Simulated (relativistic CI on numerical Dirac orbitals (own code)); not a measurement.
# Electric-dipole lines of At38+

These numbers are calculated, not measured: Dirac-Coulomb-Breit CI, orbitals from a KLI potential per configuration, QED by a radiative potential, unscaled Slater integrals (own radial code, finite nucleus).

CI space (outside the closed core [Ar] 3d10): 4s2 4p6 4d10 4f, 4s2 4p6 4d9 4f2, 4s2 4p6 4d10 5s, 4s2 4p5 4d10 4f2, 4s2 4p6 4d10 5p, 4s 4p6 4d10 4f2, 4s2 4p6 4d10 5d, 4s2 4p6 4d9 4f 5s, 4s2 4p6 4d10 5f, 4s2 4p6 4d9 4f 5p, 4s2 4p6 4d10 5g, 4s2 4p6 4d10 6s, 4s2 4p6 4d10 6p, 4s2 4p5 4d10 4f 5s, 4s2 4p6 4d10 6d, 4s2 4p6 4d9 4f 5f, 4s2 4p6 4d10 6f, 4s2 4p6 4d10 7s, 4s 4p6 4d10 5s2, 4s2 4p6 4d10 7p, 4s2 4p5 4d10 4f 5d, 4p6 4d10 4f3, 4p6 4d9 4f4, 4p5 4d10 4f4. Double excitations out of closed p, d and f shells are left out; levels of such configurations are missing from the list, as are those of other unlisted configurations, and high levels can miss mixing partners. These lack a partner that the ground configuration has and come out too high: 4s2 4p6 4d9 4f 5s, 4s2 4p6 4d9 4f 5p, 4s2 4p5 4d10 4f 5s, 4s2 4p6 4d9 4f 5f, 4s2 4p5 4d10 4f 5d.

| λ vac (nm) | Lower | Upper | A (s⁻¹) | gf | Branching (%) |
| --- | --- | --- | --- | --- | --- |
| 1.4714 | 4s2 4p6 4d10 4f 2F°_7/2 [2] | 4s2 4p5 4d10 4f 5s 2F_7/2 [367] | 4.07e+12 | 1.06e+00 | 67.2 |
| 1.4750 | 4s2 4p6 4d10 4f 2F°_5/2 [1] | 4s2 4p5 4d10 4f 5s 2F_5/2 [353] | 4.39e+12 | 8.58e-01 | 68.0 |
| 1.4819 | 4s2 4p6 4d10 4f 2F°_5/2 [1] | 4s2 4p5 4d10 4f 5s 2G_7/2 [349] | 3.16e+12 | 8.32e-01 | 61.9 |
| 1.4849 | 4s2 4p6 4d10 4f 2F°_7/2 [2] | 4s2 4p5 4d10 4f 5s 2G_9/2 [356] | 4.15e+12 | 1.37e+00 | 68.4 |
| 1.6149 | 4s2 4p6 4d10 4f 2F°_5/2 [1] | 4s2 4p6 4d10 5g 2G_7/2 [335] | 2.11e+13 | 6.59e+00 | 95.8 |
| 1.6329 | 4s2 4p6 4d10 4f 2F°_7/2 [2] | 4s2 4p6 4d10 5g 2G_9/2 [336] | 2.16e+13 | 8.64e+00 | 99.4 |
| 1.7693 | 4s2 4p6 4d10 4f 2F°_7/2 [2] | 4s2 4p6 4d9 4f 5p 2F_7/2 [279] | 2.46e+12 | 9.25e-01 | 90.3 |
| 1.7700 | 4s2 4p6 4d10 4f 2F°_5/2 [1] | 4s2 4p6 4d9 4f 5p 2F_5/2 [253] | 3.11e+12 | 8.76e-01 | 91.5 |
| 1.7765 | 4s2 4p6 4d10 4f 2F°_5/2 [1] | 4s2 4p6 4d9 4f 5p 2G_7/2 [250] | 3.26e+12 | 1.23e+00 | 92.5 |
| 1.7804 | 4s2 4p6 4d10 4f 2F°_7/2 [2] | 4s2 4p6 4d9 4f 5p 2G_9/2 [272] | 2.92e+12 | 1.39e+00 | 91.7 |
| 1.8436 | 4s2 4p6 4d10 4f 2F°_7/2 [2] | 4s2 4p6 4d9 4f 5p 2F_7/2 [237] | 2.70e+12 | 1.10e+00 | 97.7 |
| 1.8577 | 4s2 4p6 4d10 4f 2F°_7/2 [2] | 4s2 4p6 4d9 4f 5p 2G_9/2 [233] | 1.63e+12 | 8.44e-01 | 98.0 |
| 1.8608 | 4s2 4p6 4d10 4f 2F°_5/2 [1] | 4s2 4p6 4d9 4f 5p 2G_7/2 [223] | 2.00e+12 | 8.31e-01 | 97.9 |
| 3.6063 | 4s2 4p6 4d10 4f 2F°_5/2 [1] | 4s2 4p6 4d9 4f2 2F_5/2 [108] | 9.25e+12 | 1.08e+01 | 100.0 |
| 3.6296 | 4s2 4p6 4d10 4f 2F°_7/2 [2] | 4s2 4p6 4d9 4f2 2F_7/2 [110] | 8.95e+12 | 1.41e+01 | 99.2 |
| 3.6322 | 4s2 4p6 4d10 4f 2F°_7/2 [2] | 4s2 4p6 4d9 4f2 2D_5/2 [109] | 8.52e+12 | 1.01e+01 | 100.0 |
| 3.6346 | 4s2 4p6 4d10 4f 2F°_5/2 [1] | 4s2 4p6 4d9 4f2 2D_3/2 [107] | 8.34e+12 | 6.60e+00 | 100.0 |
| 3.7572 | 4s2 4p6 4d10 4f 2F°_7/2 [2] | 4s2 4p6 4d9 4f2 2G_9/2 [106] | 5.62e+12 | 1.19e+01 | 100.0 |
| 3.8212 | 4s2 4p6 4d10 4f 2F°_5/2 [1] | 4s2 4p6 4d9 4f2 2G_7/2 [104] | 4.89e+12 | 8.57e+00 | 99.8 |
| 4.6406 | 4s2 4p6 4d9 4f2 2L_17/2 [33] | 4s2 4p5 4d10 4f2 2K°_15/2 [136] | 1.18e+12 | 6.08e+00 | 71.3 |
| 4.6453 | 4s2 4p6 4d9 4f2 4I_13/2 [24] | 4s2 4p5 4d10 4f2 4H°_11/2 [129] | 9.09e+11 | 3.53e+00 | 53.8 |
| 4.6470 | 4s2 4p6 4d9 4f2 2K_13/2 [6] | 4s2 4p5 4d10 4f2 2I°_11/2 [115] | 1.22e+12 | 4.75e+00 | 73.1 |
| 4.6531 | 4s2 4p6 4d9 4f2 4G_7/2 [5] | 4s2 4p5 4d10 4f2 4G°_7/2 [114] | 4.91e+11 | 1.27e+00 | 29.7 |
| 4.6532 | 4s2 4p6 4d9 4f2 4K_17/2 [21] | 4s2 4p5 4d10 4f2 4I°_15/2 [127] | 1.17e+12 | 6.07e+00 | 70.8 |
| 4.6543 | 4s2 4p6 4d9 4f2 4K_15/2 [16] | 4s2 4p5 4d10 4f2 4I°_13/2 [122] | 1.20e+12 | 5.44e+00 | 72.0 |
| 4.6617 | 4s2 4p6 4d9 4f2 4F_3/2 [3] | 4s2 4p5 4d10 4f2 4G°_5/2 [113] | 5.76e+11 | 1.13e+00 | 35.3 |
| 4.6720 | 4s2 4p6 4d9 4f2 4I_11/2 [9] | 4s2 4p5 4d10 4f2 4H°_9/2 [117] | 8.69e+11 | 2.84e+00 | 51.8 |
| 4.6749 | 4s2 4p6 4d9 4f2 4H_13/2 [20] | 4s2 4p5 4d10 4f2 4G°_11/2 [125] | 1.03e+12 | 4.07e+00 | 62.3 |
| 4.7117 | 4s2 4p6 4d9 4f2 4H_11/2 [18] | 4s2 4p5 4d10 4f2 4G°_9/2 [120] | 7.09e+11 | 2.36e+00 | 43.3 |
| 4.7219 | 4s2 4p6 4d9 4f2 4H_9/2 [7] | 4s2 4p5 4d10 4f2 4G°_7/2 [114] | 6.19e+11 | 1.66e+00 | 37.6 |

Terms are leading LS components. Brackets give the number of a level in order of energy, since labels repeat. The list gives strong lines, with weight on those to low levels, without lines whose two gauges differ by over a factor of 2.5, among the lowest 400 of 2364 levels, so that lines to higher ones, which can be the strongest, are missing. Levels whose partners in the same complex of configurations lie outside the list can be far off, and so can their lines. Rates are taken at the computed energies, electric ones in the length gauge.

At this charge energies of transitions that change n are usually good to better than 1 %, and those within a shell (Δn = 0) to a few per cent.

LS names give the leading component of a level, which can be under half, so a name can repeat, a term be missing and a line seem to break the LS rules.

The run behind this needed 2.7 s of wall time on one thread of Arm Neoverse V1. The host was shared with other jobs.
